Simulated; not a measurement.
Exchange energies: the exact (Fock) value of the Kohn-Sham orbitals and density-functional approximations, in hartree. Species: Hg [Hg]; Th22+ [Xe] 4f14; Se+ [Ar] 3d10 4s2 4p3. All-electron calculation, non-relativistic Kohn-Sham, exchange-only PBE, spin-polarised, spherical densities, point nucleus. Program: a radial shooting solver on a logarithmic mesh with Libxc functionals. Every spin shell is full or empty, so the densities are truly spherical. Functionals are evaluated on that one density, not self-consistently.

exact: Hg -344.986; Th22+ -397.393; Se+ -85.1747
LDA: Hg -331.98; Th22+ -382.41; Se+ -80.413
B88: Hg -345.31; Th22+ -397.57; Se+ -85.302
PBE: Hg -343.90; Th22+ -395.95; Se+ -84.893
OPTX: Hg -351.61; Th22+ -405.21; Se+ -85.952
AM05: Hg -332.65; Th22+ -383.27; Se+ -80.817
B86b: Hg -345.09; Th22+ -397.29; Se+ -85.307
G96: Hg -346.68; Th22+ -399.20; Se+ -85.517
TASK: Hg -338.76; Th22+ -390.43; Se+ -83.106

Time and hardware: 3 timed runs behind this needed 0.27 to 0.43 s of wall time each, on one thread (processor not recorded).
